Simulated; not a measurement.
All-electron atom: Ds in [Rn] 5f14 6d8 7s1 7p1 (a chosen configuration; the ground configuration is not known). All-electron calculation, Dirac Kohn-Sham, PBE, spin-unpolarised, spherical densities, finite nucleus; open shells are shared between the two j in proportion to 2j + 1; Fermi nuclear charge, rms radius 6.05 fm (estimated from 0.836 A^(1/3) + 0.57 fm). Program: a radial shooting solver on a logarithmic mesh with Libxc functionals.

Normalised radial functions P(r) = r R(r) (large component), r in bohr:

```
   r/bohr * 7s1/2, o 7p1/2, + 7p3/2 (the largest magnitude, 0.729, reaches the edge; | marks zero, & curves that meet)
 0.000542                             &*
0.0007585                             & *
 0.001053                             & *
 0.001473                             +o*
 0.002062                             +o*
 0.002862                             +o*
 0.004005                             +o*
 0.005604                             + &
  0.00778                             |&o
  0.01089                             *+o
  0.01523                           * |+ o
  0.02115                          *  | &
  0.02959                          *  |o+
  0.04141                            &|+
  0.05749                          o +|  *
  0.08044                          o+ |    *
   0.1126                           + o*
   0.1563                        *    |+  o
   0.2187                        *    |  &
    0.306                         o   +    *
   0.4248                       o +   |       *
   0.5944                        *  + |  o
   0.8318                *            |    +    o
    1.164                             *  o   +
    1.616                  o         +|                   *
    2.261        o         +          |                          *
    3.164        o  +                 |                   *
    4.392            + o              |        *
    6.146                +     o      | *
      8.6                      +    o *
    11.94                           + &
    16.71                             &
```

7s1/2: eigenvalue -10.212 eV, 6 radial nodes at r = 0.0106, 0.0464, 0.121, 0.261, 0.531, 1.16 bohr, <r> = 2.55 bohr, 90 % of the charge inside 3.74 bohr. 7p1/2: eigenvalue -3.915 eV, 5 radial nodes at r = 0.0371, 0.113, 0.258, 0.547, 1.26 bohr, <r> = 3.34 bohr, 90 % of the charge inside 5.10 bohr. 7p3/2: eigenvalue -1.670 eV, 5 radial nodes at r = 0.0497, 0.138, 0.306, 0.649, 1.57 bohr, <r> = 4.83 bohr, 90 % of the charge inside 7.56 bohr.

Time and hardware: the calculation behind this took 0.29 s of wall time on one thread (processor not recorded).
